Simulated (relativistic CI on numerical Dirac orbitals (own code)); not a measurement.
Energy levels of Mt102+

Method of calculation: Dirac-Coulomb-Breit CI, orbitals from a KLI potential per configuration, a model potential for QED, unscaled Slater integrals (own radial code, finite nucleus).

CI space (outside the closed core 1s2): 2s2.2p3, 2s.2p4, 2p5, 2s2.2p2.3s, 2s2.2p2.3p, 2s2.2p2.3d, 2p4.3s, 2p4.3p, 2s.2p3.3s, 2p4.3d, 2s.2p3.3p, 2s2.2p2.4s, 2s2.2p2.4p, 2s.2p3.3d, 2s2.2p.3s2, 2s2.2p2.4d, 2s2.2p2.4f, 2s2.2p.3s.3p, 2s2.2p.3s.3d, 2s2.2p2.5s, 2s2.2p.3p2, 2s2.2p2.5p, 2s2.2p2.5d, 2s2.2p2.5f, 2s2.2p2.5g, 2s2.2p.3p.3d, 2s2.2p.3d2, 2s.2p2.3s2, 2s.2p3.4s, 2s.2p3.4p, 2s.2p2.3s.3p, 2s.2p3.4d, 2s.2p3.4f, 2s.2p2.3s.3d, 2s.2p2.3p2, 2s.2p2.3p.3d. Levels of other configurations are missing.

The lowest level is 2s2.2p3 2P°_3/2, with 50 % of that term; Hund's rules for 2s2.2p3 give 4S° with J = 3/2, of which the calculation keeps J, while another term leads.

```
No.        Configuration  Term    J   E (eV)    %  Next component (%)
  1              2s2.2p3   2P°  3/2      0.0   50              28 2D°
  2              2s2.2p3   4S°  3/2   9560.7   56              44 2D°
  3              2s2.2p3   2D°  5/2   9573.9  100                    
  4              2s2.2p3   2P°  1/2   9683.3  100                    
  5           2s.2p4(3P)    4P  5/2  10195.8   67               33 2D
  6           2s.2p4(1S)    2S  1/2  10390.4   66               23 4P
  7           2s.2p4(3P)    2P  3/2  10393.7   55               34 2D
  8           2p2(3P).3s    4P  1/2  18188.6   45               33 2S
  9           2p2(1S).3p   2P°  1/2  18380.8   48              37 4D°
 10              2s2.2p3   2P°  3/2  19307.9   50              28 2D°
 11           2s.2p4(3P)    4P  3/2  19835.5   88                8 2D
 12           2s.2p4(1D)    2D  5/2  19872.6   67               33 4P
 13           2s.2p4(1D)    2D  3/2  20017.0   58               41 2P
 14           2s.2p4(3P)    2P  1/2  20019.5   66               34 4P
 15                  2p5   2P°  3/2  20722.3   99                    
 16           2p2(1S).3p   2P°  3/2  21213.9   37              19 4D°
 17           2p2(1S).3d    2D  3/2  21348.3   44               31 4F
 18           2p2(1S).3d    2D  5/2  21934.3   38               17 4D
 19           2p2(3P).4s    4P  1/2  27508.4   45               33 2S
 20           2p2(1S).4p   2P°  1/2  27585.4   48              37 4D°
 21           2p2(3P).3s    4P  3/2  27799.6   88                9 2P
 22           2p2(1D).3s    2D  5/2  27810.5   66               34 4P
 23           2p2(3P).3s    2P  1/2  27817.1   67               33 4P
 24           2p2(1D).3s    2D  3/2  27826.2   64               35 2P
 25           2p2(3P).3p   4P°  1/2  27981.9   50              28 4D°
 26           2p2(3P).3p   4D°  3/2  27984.5   52              24 2D°
 27           2p2(1D).3p   2F°  5/2  27989.6   51              30 2D°
 28           2p2(1D).3p   2P°  3/2  28101.6   43              24 2D°
 29  2s.2p3(2P°)<3P°>.3s   4P°  5/2  28370.3   50              23 6S°
 30  2s.2p3(2P°)<3P°>.3s   2P°  3/2  28427.8   35              23 4S°
 31  2s.2p3(2P°)<1P°>.3s   2P°  1/2  28547.0   44              29 4D°
 32  2s.2p3(2P°)<1P°>.3s   2P°  3/2  28573.0   41              22 4S°
 33  2s.2p3(2P°)<3P°>.3p    2D  5/2  28573.4   28               21 4P
 34  2s.2p3(2P°)<3P°>.3p    4P  3/2  28580.7   30               18 6P
 35  2s.2p3(2P°)<1P°>.3p    2D  3/2  28735.3   36               20 4F
 36  2s.2p3(2P°)<1P°>.3p    2P  1/2  28736.0   37               29 4P
 37           2p2(1S).4p   2P°  3/2  28750.1   36              19 4D°
 38           2p2(1S).4d    2D  3/2  28800.1   43               31 4F
 39           2p2(1S).4d    2D  5/2  29049.6   38               17 4D
 40           2p2(1S).4f   2F°  5/2  29070.1   43              29 4G°
 41           2p2(1S).4f   2F°  7/2  29182.1   39              17 2G°
 42           2s.2p4(3P)    4P  1/2  29682.9   43               34 2S
 43                  2p5   2P°  1/2  30371.6  100                    
 44           2p2(3P).3p   4D°  5/2  30808.5   50              37 4P°
 45           2p2(1D).3p   2P°  1/2  30812.7   38              29 4P°
```

Energies count from the lowest computed level; ° marks odd parity. Percentages are summed over parent terms; the parents shown are those of the largest component, closed shells are left out there, and <> holds an intermediate term.

The mean weight of the leading LS term, summed over parents, in these 45 levels is 54 %, and that of the leading jj configuration (from the same eigenvectors) 100 %, so jj coupling describes them better and the LS labels are nominal.

At this charge energies of transitions that change n are usually good to better than 1 %, and those within a shell (Δn = 0) to a few per cent.

LS names give the leading component of a level, which can be under half, so a name can repeat, a term be missing and a line seem to break the LS rules.

Timing: the run behind this took 3.8 s on one thread (processor not recorded).
